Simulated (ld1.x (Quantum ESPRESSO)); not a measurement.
Values are calculated unless marked as measured or tabulated.
# Hardness and transferability of assorted potentials

Generated with ld1.x 7.5 (TM, RRKJ, ultrasoft, PAW), atompaw 4.2 or ONCVPSP 4.0.1. The cutoff is in Ry: for ld1.x and atompaw files where the sum of valence levels is converged to 10 mRy in a Bessel basis, for ONCV files where the hardest occupied wave has 1 mHa per electron of residual kinetic energy. The error is the largest all-electron minus pseudo excitation energy over each file’s own four to seven test configurations (ionisations up to +4, promotions, holes and added fractions of an electron), all of which were solved. The labels leave out finer settings (local radius, basis sizes, second energies), which also bear on the numbers. Spin-polarised tests are not counted. The rows are a selection from randomly drawn settings: files with unsolved tests, undetermined cutoffs or missed reference levels are left out.

A true bound ghost makes a file unfit for plane-wave use even where its test errors are small: the radial tests pick states by their node count and pass the ghost by.

```csv
element,potential,cutoff (Ry),largest error (meV),bound ghosts
S,"TM, PBEsol, scalar-relativistic, rc 1.30/1.25/1.25 (spd), local s, core correction no, reference 3s2 3p3.75",55,+194,none
In,"TM semilocal, PBE, scalar-relativistic, rc 2.35/2.75/1.25 (spd), local s, core correction yes, reference 4d10 5s2 5p0.5",90,-63,none
I,"TM, PBE, scalar-relativistic, rc 1.45/1.95/1.55 (spd), local smoothed, core correction no, reference 4d10 5s2 5p3",100,-411,s
Pt,"TM, LDA (PZ), fully relativistic, rc 2.55/2.85/1.70 (spd), local smoothed, core correction yes, reference 5d10 6s0 6p0",40,-363,none
Tl,"RRKJ, BLYP, scalar-relativistic, rc 2.15/2.25/1.45 (spd), local d, core correction yes, reference 5d10 6s2 6p0.75",50,-33,"s, p"
Pb,"TM, PBE, scalar-relativistic, rc 2.10/2.10 (sp), local p, core correction no, reference 6s2 6p2",25,+217,none
```

(1) Fill in the row for Pd: RRKJ, LDA (PZ), scalar-relativistic, rc 0.90/1.25/1.50 (spd), local d, core correction no, reference 4s2 4p6 4d10 5s0 5p0.

(2) Fill in the row for Rn: TM semilocal, LDA (PZ), scalar-relativistic, rc 1.90/2.46/1.96 (spd), local p, core correction no, reference 5d10 6s2 6p6.

(3) Fill in the row for S: RRKJ, PBE, scalar-relativistic, rc 1.20/1.80/1.60 (spd), local p, core correction yes, reference 3s1.5 3p4.5.

## Answers

(1) cutoff 180 Ry, largest error -30 meV, bound ghosts: none.

(2) cutoff 60 Ry, largest error -60 meV, bound ghosts: none.

(3) cutoff 30 Ry, largest error +182 meV, bound ghosts: none.

Timing: 9 timed runs behind this took 1 to 5.2 s of wall time each (median 1.8 s), on one thread (processor not recorded).
